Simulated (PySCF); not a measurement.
## $^{15}$N chemical shifts

How the numbers were obtained: GIAO PBE0/pcSseg-1 shieldings, GFN2-xTB geometry, in PySCF 2.14 (relativity neglected, in vacuum, fast rotation and ring inversion assumed for equivalent nuclei, one conformer).

Shieldings were converted by a linear fit to measured shifts: $^{15}$N (scatter 6.3 ppm rms vs CH3NO2, solution or neat liquid). Occasional misses reach two or three times the rms, and more in compound classes unlike the fitted ones.

Task: Give the $^{15}$N shifts of `Cc1nc(Cl)nnc1C#N`, `COc1nncs1`.

Result: 
```tsv
compound	environment	δ (ppm)
[CH3:1][c:2]1[n:3][c:4]([Cl:5])[n:6][n:7][c:8]1[C:9]#[N:10]	N7: pyridine-type ring nitrogen	79.7
[CH3:1][c:2]1[n:3][c:4]([Cl:5])[n:6][n:7][c:8]1[C:9]#[N:10]	N6: pyridine-type ring nitrogen	-2.6
[CH3:1][c:2]1[n:3][c:4]([Cl:5])[n:6][n:7][c:8]1[C:9]#[N:10]	N10: nitrile nitrogen	-76.9
[CH3:1][c:2]1[n:3][c:4]([Cl:5])[n:6][n:7][c:8]1[C:9]#[N:10]	N3: pyridine-type ring nitrogen	-94.4
[CH3:1][O:2][c:3]1[n:4][n:5][cH:6][s:7]1	N5: pyridine-type nitrogen of an azole	-26.3
[CH3:1][O:2][c:3]1[n:4][n:5][cH:6][s:7]1	N4: pyridine-type nitrogen of an azole	-87.9
```

Task: Order these by $^{15}$N shift, lowest first.
A. N[SiH2]N
B. Clc1cccc2cnoc12
C. CCn1cc(SC)pc1F

Result: A (-372.8 ppm, nitrogen bonded to Si, 2 H), C (-209.2 ppm, pyrrole-type ring nitrogen), B (-1.3 ppm, pyridine-type nitrogen of an azole).

Timing: 5 timed runs behind this (PBE0/pcSseg-1 NMR shielding; inputs of 9 to 19 atoms) took 6.7 to 66 s of wall time each (median 42 s), on one thread of Arm Neoverse V1 (where recorded). Some hosts were shared with other jobs, which can slow a run.
